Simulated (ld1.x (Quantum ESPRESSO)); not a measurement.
Scattering properties, PAW potential for cerium

* Element: cerium (Ce)
* Generator: ld1.x (Quantum ESPRESSO) 7.5
* Type: PAW
* Functional: PBEsol
* Relativity: fully relativistic
* Frozen core: [Kr] 4d10 4f1
* Valence charge: 11
* Reference configuration: 5s2 5p6 5d0 6s0 6p0 (charge +3)
* Partial waves: 5s (bound): rcut 1.85, rcutus 2.15 bohr; 6s (bound, empty): rcut 1.85, rcutus 2.15 bohr; 5p (bound): rcut 2.15, rcutus 2.65 bohr; 6p (bound, empty): rcut 2.15, rcutus 2.65 bohr; 5d (bound, empty): rcut 1.90, rcutus 2.25 bohr; 5d channel at -0.95 Ry: rcut 1.90, rcutus 2.25 bohr
* Local potential: all-electron potential smoothed inside 2.10 bohr (lloc = -1)
* Core correction: Bessel-smoothed model core inside 2.26 bohr
* Augmentation charge: BESSEL, radius 2.00 bohr

Open shells are filled in proportion to 2j + 1 (rel_dist='average').

The phase is arctan(r·u′/u) with u = r·R(r), unwrapped; energies in Ry, scanned from -7 to 5 Ry. A pole is an energy at which the radial function vanishes at the test radius. The pseudo phase is shifted by a multiple of π to meet the all-electron one at the reference energy, and phase errors are pseudo minus all-electron; the curves can meet again beyond the range given. Levels narrower than the energy grid can be missing from the lists of poles.

Q: For each channel, where are the poles, and over which energies does the pseudopotential scatter like the atom?

A:

| channel | radius (bohr) | reference energy (Ry) | poles, all-electron | poles, pseudo | unbroken range about the reference energy with phases within 0.05 rad | phase error 1 Ry above the reference energy (rad) |
| --- | --- | --- | --- | --- | --- | --- |
| s | 2.92 | -1.51 | -4.57, 1.57 | -4.57, 1.22, 3.47 | below 1.6 | -0.006 |
| p1/2 | 2.92 | -1.20 | -3.32, 2.63 | -3.32, 2.82 | below 4.8 | +0.010 |
| p3/2 | 2.92 | -1.16 | -3.05, 2.97 | -3.05, 3.24 | the whole range | +0.013 |
| d3/2 | 2.92 | -1.75 | -0.99 | -0.99, 4.78 | the whole range | -0.000 |
| d5/2 | 2.92 | -1.73 | -0.94 | -0.94, 4.86 | the whole range | -0.000 |

The ghost test of this file was not conclusive.

Phases in the d3/2 channel:

```csv
E (Ry),all-electron,pseudo
-7.00,1.419,1.419
-6.74,1.415,1.415
-6.48,1.411,1.411
-6.22,1.406,1.406
-5.96,1.401,1.401
-5.70,1.395,1.395
-5.44,1.388,1.388
-5.18,1.380,1.380
-4.92,1.372,1.372
-4.66,1.362,1.362
-4.40,1.350,1.350
-4.14,1.337,1.336
-3.88,1.319,1.319
-3.62,1.298,1.298
-3.36,1.269,1.269
-3.10,1.230,1.230
-2.84,1.169,1.169
-2.58,1.063,1.063
-2.32,0.836,0.836
-2.06,0.173,0.173
-1.80,-0.882,-0.882
-1.54,-1.308,-1.308
-1.28,-1.474,-1.474
-1.02,-1.564,-1.564
-0.76,-1.624,-1.624
-0.50,-1.673,-1.673
-0.24,-1.716,-1.716
0.02,-1.761,-1.761
0.28,-1.811,-1.812
0.54,-1.875,-1.876
0.80,-1.964,-1.966
1.06,-2.106,-2.111
1.32,-2.366,-2.379
1.58,-2.882,-2.917
1.84,-3.592,-3.635
2.10,-4.053,-4.082
2.36,-4.283,-4.302
2.62,-4.409,-4.424
2.88,-4.488,-4.500
3.14,-4.542,-4.553
3.40,-4.582,-4.593
3.66,-4.612,-4.623
3.92,-4.637,-4.649
4.18,-4.658,-4.670
4.44,-4.676,-4.690
4.70,-4.693,-4.707
4.96,-4.707,-4.724
```

Time and hardware: the run behind this took 14 s of wall time on one thread (processor not recorded).
